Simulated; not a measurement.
Consider the formal exchange of groups at the Si–B bond: `CB(O)[SiH3]` + `[CH3][AlH][Cl]` → `[SiH3][CH2][AlH][Cl]` + `CBO`.

Gas-phase electronic energies from the program, PBE0-D4/def2-TZVP geometries. CCSD(T)/CBS adds triple-zeta CCSD(T) − MP2 to the extrapolated MP2 energy (def2 sets, frozen cores). DFT in def2-TZVPP. Each species was taken in one conformer, which may not be the lowest.

`CB(O)[SiH3]`:

```xyz
11

C    -1.146    1.193   -0.048
B     0.218    0.468    0.192
O     1.240    1.199    0.708
Si    0.482   -1.512   -0.245
H    -1.437    1.124   -1.102
H    -1.949    0.698    0.509
H    -1.120    2.247    0.239
H     2.053    0.702    0.833
H     1.870   -1.962    0.083
H     0.252   -1.786   -1.692
H    -0.462   -2.372    0.524
```

`[CH3][AlH][Cl]`:

Z-matrix (Å, degrees):
```
C
Al 1 1.938
H 1 1.091 2 112.6
H 1 1.095 2 110.5 3 121.1
H 1 1.095 2 110.6 3 -121.2
Cl 2 2.105 1 119.4 3 0.3
H 2 1.579 1 124.6 3 -179.6
```

`[SiH3][CH2][AlH][Cl]`:

Cartesian coordinates in Å:
```
Si 0.751 0.293 1.225
C -0.205 0.707 -0.327
Al -0.940 -0.836 -1.234
Cl 0.319 -1.911 -2.529
H 1.935 -0.543 0.891
H 1.218 1.512 1.939
H -0.108 -0.486 2.161
H -1.023 1.385 -0.058
H 0.470 1.238 -1.007
H -2.417 -1.360 -1.061
```

`CBO`:

Cartesian coordinates in Å:
```
C -0.676 -0.228 0.710
B 0.227 0.280 -0.454
O 1.432 -0.304 -0.668
H -0.231 -1.050 1.275
H -1.647 -0.553 0.321
H -0.900 0.593 1.400
H -0.116 1.184 -1.177
H 1.911 0.079 -1.407
```

```
       level  ΔE (kcal/mol)
CAM-B3LYP-D4           -7.6
        BLYP           -5.6
```

Q: What does CCSD(T)/CBS give? (Estimate.)

A: Computed: -8.1 kcal/mol. The listed levels differ from it by 0.5, 2.5 kcal/mol.

Largest T1 diagnostic among the species: 0.013.

From PBE to PBE0 (25 % exact exchange), in def2-TZVPP and without D4, ΔE moves by −1.4 kcal/mol. Leaving LDA and LC-ωPBE aside and taking each functional with its dispersion term where it has one, the values, not all of them listed here, spread over 3.7 kcal/mol, from BHLYP-D4 to PBE-D4.

CCSD(T)/CBS has its own doubt, a few kJ/mol and more with outer-core shells, so smaller differences from it don't rank the levels.

Wall-clock times of runs on species here (7 to 11 atoms): PBE-D4/def2-TZVPP single point (4 runs), 1.3 to 7 s each; BHLYP-D4/def2-TZVPP single point (4 runs), 1.4 to 7 s each; B3LYP-D4/def2-TZVPP single point (4 runs), 1.6 to 12 s each; LC-wPBE/def2-TZVPP single point (2 runs), 3.8 to 7 s each; PBE0-D4/def2-TZVP relaxation (4 runs), 8 s to 1.9 min each; CCSD(T)/def2-TZVPP single point (4 runs), 16 s to 6.2 min each. They ran on 2 threads of Intel Xeon Platinum 8259CL (where recorded). Some hosts were shared, so the times are rough. The program was a development build.
